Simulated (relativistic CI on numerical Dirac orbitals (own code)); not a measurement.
Line list: Electric-dipole lines, Og53+

Computed by Dirac-Coulomb-Breit CI, KLI orbitals optimised for each configuration, model QED (radiative potential, 1s self-energy scaled to tabulated hydrogen-like ionisation energies up to Z = 110 and extrapolated), unscaled Slater integrals (own radial code, finite nucleus).

Configuration list (outside the closed core [Kr] 4d10): 4f14 5s2 5p3, 4f14 5s2 5p2 5d, 4f14 5s 5p4, 4f14 5s2 5p 5d2, 4f14 5p5, 4f14 5s2 5p2 5f, 4f14 5s 5p3 5d, 4f14 5s2 5p2 5g, 4f14 5s2 5p 5f2, 4f14 5s 5p3 5f, 4f14 5p3 5d2, 4f12 5s2 5p5, 4f14 5s2 5p 5d 5f, 4f14 5s 5p3 5g, 4f14 5s2 5p2 6s, 4f14 5s2 5p 5g2, 4f13 5s2 5p4, 4f14 5s 5p2 5d2, 4f14 5s2 5p 5d 6s, 4f14 5p4 5d, 4f13 5s 5p5, 4f14 5p3 5f2, 4f14 5s2 5p 5d 5g, 4f14 5s2 5p2 6p, 4f14 5s 5p2 5d 5f, 4f14 5s2 5p 5f 6s, 4f14 5p4 5f, 4f14 5s2 5p 5f 5g, 4f14 5p3 5g2, 4f14 5s 5p2 5d 6s, 4f13 5s2 5p2 5d2, 4f14 5s2 5p2 6d, 4f14 5s2 5p 6s2, 4f14 5s 5p3 6s, 4f14 5p4 6s, 4f13 5s2 5p3 5d. Levels of other configurations are missing.

| λ vac (Å) | Lower | Upper | A (s⁻¹) | E lower (Ry) | E upper (Ry) |
| --- | --- | --- | --- | --- | --- |
| 20.868 | 4f14 5s2 5p2 5d 2D_3/2 [2] | 4f14 5s2 5p 5d2 2D°_3/2 [47] | 2.63e+13 | 14.0056 | 57.6736 |
| 20.876 | 4f14 5s2 5p2 5f 2F°_5/2 [7] | 4f14 5s2 5p 5d 5f 2D_3/2 [161] | 1.63e+13 | 36.0155 | 79.6668 |
| 20.907 | 4f14 5s2 5p2 5d 2G_7/2 [15] | 4f14 5s2 5p 5d2 2G°_7/2 [290] | 1.13e+13 | 42.3541 | 85.9399 |
| 20.909 | 4f14 5s2 5p2 5f 2F°_7/2 [9] | 4f14 5s2 5p 5d 5f 2D_5/2 [192] | 1.76e+13 | 37.4968 | 81.0791 |
| 20.952 | 4f14 5s2 5p2 5d 2D_5/2 [3] | 4f14 5s2 5p 5d2 2P°_3/2 [57] | 1.84e+13 | 19.0524 | 62.5447 |
| 21.018 | 4f14 5s2 5p3 2P°_3/2 [1] | 4f14 5s2 5p2 5d 2D_3/2 [17] | 1.96e+13 | 0.0000 | 43.3558 |
| 21.048 | 4f14 5s2 5p2 5f 2F°_7/2 [9] | 4f14 5s2 5p 5d 5f 2G_9/2 [184] | 1.16e+13 | 37.4968 | 80.7919 |
| 21.052 | 4f14 5s2 5p3 2P°_3/2 [1] | 4f14 5s2 5p2 5d 2D_5/2 [16] | 1.56e+13 | 0.0000 | 43.2858 |
| 21.072 | 4f14 5s 5p4 2P_3/2 [11] | 4f14 5s 5p3 5d 2F°_5/2 [198] | 1.16e+13 | 38.5761 | 81.8214 |
| 21.077 | 4f14 5s2 5p2 5f 2F°_7/2 [9] | 4f14 5s2 5p 5d 5f 2F_7/2 [181] | 1.75e+13 | 37.4968 | 80.7329 |
| 21.083 | 4f14 5s2 5p2 5d 2D_5/2 [3] | 4f14 5s2 5p 5d2 2F°_7/2 [56] | 1.65e+13 | 19.0524 | 62.2748 |
| 21.094 | 4f14 5s2 5p2 5d 2D_5/2 [3] | 4f14 5s2 5p 5d2 4D°_5/2 [55] | 1.75e+13 | 19.0524 | 62.2528 |
| 21.127 | 4f14 5s2 5p2 5d 2G_9/2 [21] | 4f14 5s2 5p 5d2 2H°_11/2 [343] | 1.14e+13 | 46.7878 | 89.9202 |
| 21.143 | 4f14 5s 5p4 4P_5/2 [8] | 4f14 5s 5p3 5d 2F°_7/2 [171] | 9.43e+12 | 37.3799 | 80.4807 |
| 21.159 | 4f14 5s2 5p2 5f 2F°_5/2 [7] | 4f14 5s2 5p 5d 5f 4H_7/2 [153] | 1.69e+13 | 36.0155 | 79.0821 |
| 21.173 | 4f14 5s 5p4 4P_5/2 [8] | 4f14 5s 5p3 5d 4P°_5/2 [170] | 1.18e+13 | 37.3799 | 80.4186 |
| 21.175 | 4f14 5s2 5p3 2D°_5/2 [5] | 4f14 5s2 5p2 5d 2F_7/2 [110] | 1.11e+13 | 28.3875 | 71.4229 |
| 21.364 | 4f14 5s2 5p2 5d 2D_5/2 [16] | 4f14 5s2 5p 5d2 2G°_7/2 [290] | 1.19e+13 | 43.2858 | 85.9399 |
| 23.551 | 4f14 5s2 5p3 2D°_5/2 [5] | 4f14 5s 5p4 2D_3/2 [89] | 1.01e+13 | 28.3875 | 67.0814 |
| 23.623 | 4f14 5s2 5p3 2P°_3/2 [1] | 4f14 5s 5p4 2P_3/2 [11] | 9.21e+12 | 0.0000 | 38.5761 |
| 23.627 | 4f14 5s2 5p2 5d 2D_3/2 [2] | 4f14 5s 5p3 5d 2F°_5/2 [34] | 8.96e+12 | 14.0056 | 52.5741 |
| 23.935 | 4f14 5s2 5p2 5d 2D_5/2 [3] | 4f14 5s 5p3 5d 4D°_7/2 [44] | 5.26e+12 | 19.0524 | 57.1249 |
| 40.885 | 4f14 5s2 5p2 5d 2G_7/2 [15] | 4f14 5s2 5p2 5f 2H°_9/2 [62] | 2.96e+12 | 42.3541 | 64.6426 |
| 41.402 | 4f14 5s2 5p2 5d 2D_3/2 [2] | 4f14 5s2 5p2 5f 2F°_5/2 [7] | 1.93e+12 | 14.0056 | 36.0155 |
| 46.093 | 4f14 5s2 5p3 4S°_3/2 [4] | 4f14 5s2 5p2 5d 4P_5/2 [24] | 2.39e+12 | 28.0561 | 47.8265 |
| 46.699 | 4f14 5s2 5p3 2D°_5/2 [5] | 4f14 5s2 5p2 5d 2F_7/2 [25] | 2.32e+12 | 28.3875 | 47.9010 |
| 47.313 | 4f14 5s2 5p2 5d 4P_5/2 [24] | 4f14 5s2 5p 5d2 4D°_7/2 [90] | 3.61e+12 | 47.8265 | 67.0869 |
| 47.600 | 4f14 5s2 5p2 5d 2F_7/2 [25] | 4f14 5s2 5p2 5f 2G°_9/2 [87] | 3.31e+12 | 47.9010 | 67.0452 |
| 47.830 | 4f14 5s2 5p3 2P°_3/2 [1] | 4f14 5s2 5p2 5d 2D_5/2 [3] | 1.30e+12 | 0.0000 | 19.0524 |
| 49.406 | 4f14 5s2 5p2 5d 2D_5/2 [3] | 4f14 5s2 5p2 5f 2F°_7/2 [9] | 1.26e+12 | 19.0524 | 37.4968 |

Terms are leading LS components. Brackets give the number of a level in order of energy, since labels repeat. The list gives strong lines, with weight on those to low levels, without lines whose two gauges differ by over a factor of 2.5, among the lowest 400 of 4275 levels, so that lines to higher ones, which can be the strongest, are missing. Levels whose partners in the same complex of configurations lie outside the list can be far off, and so can their lines. Rates are taken at the computed energies, electric ones in the length gauge.

At this charge energies of transitions that change n are usually good to better than 1 %, and those within a shell (Δn = 0) to a few per cent.

LS names give the leading component of a level, which can be under half, so a name can repeat, a term be missing and a line seem to break the LS rules.

The run behind this took 5.2 s (wall time) on one thread (processor not recorded).
